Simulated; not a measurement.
Initial-state core-level shifts of neutral uranium when its valence configuration changes from [Rn] 5f3 6d1 7s2. Calculated with a radial shooting solver on a logarithmic mesh with Libxc functionals: Dirac Kohn-Sham, PBE, spin-unpolarised, spherical densities, point nucleus; open shells fill j = l - 1/2 first. Shifts are changes of the shell-averaged eigenvalues in eV (positive: less bound).

| valence | 2s | 4p | 4f | 6s |
|---|---|---|---|---|
| 5f3 6d0.5 7s2 7p0.5 | -1.074 | -1.061 | -1.060 | -1.100 |
| 5f4 7s2 | +3.635 | +3.864 | +3.890 | +2.415 |
| 5f2.5 6d1.5 7s2 | -2.130 | -2.266 | -2.282 | -1.329 |
| 5f6 | +5.227 | +5.655 | +5.704 | +3.221 |
| 5f2 6d2 7s2 | -4.399 | -4.683 | -4.716 | -2.685 |
| 5f3 6d3 | +1.631 | +1.594 | +1.593 | +1.748 |
| 5f4 6d1 7s1 | +4.165 | +4.369 | +4.393 | +3.072 |
| 5f3 6d1 7s1.5 7p0.5 | -0.514 | -0.514 | -0.513 | -0.525 |
| 5f3 7s2 7p1 | -2.191 | -2.161 | -2.160 | -2.229 |

Timing: 10 timed runs behind this took 0.22 to 1.9 s of wall time each (median 0.23 s), on one thread (processor not recorded).
